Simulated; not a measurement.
Values are calculated unless marked as measured or tabulated.
All-electron atom: Hs+ in [Rn] 5f14 6d5 7s2. Code: a radial shooting solver on a logarithmic mesh with Libxc functionals. Model: Dirac Kohn-Sham, PW91, spin-unpolarised, spherical densities, point nucleus; open shells are shared between the two j in proportion to 2j + 1.

Spin-orbit splittings of the eigenvalues, e(l+1/2) - e(l-1/2), with zeta = 2 splitting/(2l+1) and mean radii in bohr:

shell  occ.  splitting (eV)  zeta (eV)  <r> j=l-1/2  <r> j=l+1/2
2p        6            8869       5913      0.03382      0.04655
3p        6            2128       1418       0.1055       0.1282
3d       10           378.2      151.3       0.1095       0.1158
4p        6           597.1      398.0       0.2403       0.2823
4d       10           99.57      39.83       0.2742       0.2856
4f       14           28.83      8.236       0.2655       0.2709
5p        6           165.5      110.3       0.4978       0.5825
5d       10           23.75      9.501       0.6226       0.6491
5f       14           4.490      1.283       0.7931       0.8137
6p        6           30.77      20.51        1.111        1.359
6d        5           2.134     0.8534        1.882        2.022
7p        0           2.765      1.843        3.189        4.002

The calculation behind this took 0.35 s (wall time) on one thread of Arm Neoverse N1. The host was shared with other jobs, which can slow a run.
